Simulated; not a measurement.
Reactions of C2H5FS2Si (`C=C(S)S[SiH2]F`).

Calculated with an electronic-structure code (gas phase, PBE0-D4/def2-TZVP geometries, no zero-point term in ΔE). CCSD(T)/CBS is the MP2 limit (def2-TZVPP, def2-QZVPP) plus CCSD(T) − MP2 in def2-TZVPP, frozen cores. This one scheme is used for every species. Functionals use def2-TZVPP. One conformer a species, not always the lowest.

```
                                                             reaction  CCSD(T)/CBS(def2) (eV)
                  `C=C(S)S[SiH2]F` + CH₃NH₂ → `CN[SiH2]F` + `C=C(S)S`                   -0.10
    `C=C(S)S[SiH2]F` + `C=C[SiH2]O` → `C=C[SiH2]O[SiH2]F` + `C=C(S)S`                   -0.70
                `C=C(S)S[SiH2]F` + `O=CO` → `O=CO[SiH2]F` + `C=C(S)S`                   -0.31
`C=C(S)S[SiH2]F` + `CN[SiH](O)O` → `CN([SiH2]F)[SiH](O)O` + `C=C(S)S`                   -0.10
                     `C=C(S)S[SiH2]F` + HCl → `F[SiH2]Cl` + `C=C(S)S`                       ?
          `C=C(S)S[SiH2]F` + `CC(=O)O` → `CC(=O)O[SiH2]F` + `C=C(S)S`                       ?
```

(1) Fill in the missing values. (An estimate is asked.)

Largest T1 diagnostic: 0.016, for `O=CO`.

## Answers

(1) The program gave: `C=C(S)S[SiH2]F` + HCl → `F[SiH2]Cl` + `C=C(S)S`: -0.40 eV; `C=C(S)S[SiH2]F` + `CC(=O)O` → `CC(=O)O[SiH2]F` + `C=C(S)S`: -0.35 eV.

Wall times of runs on species here: CCSD(T)/def2-QZVPP single point (4 runs), 0.95 s to 8 min each. They ran on 2 to 3 threads of AMD EPYC or AMD EPYC 7R13 (where recorded), plus one NVIDIA H100 GPU for 2 of the runs. Some shared hosts and GPUs; development build.
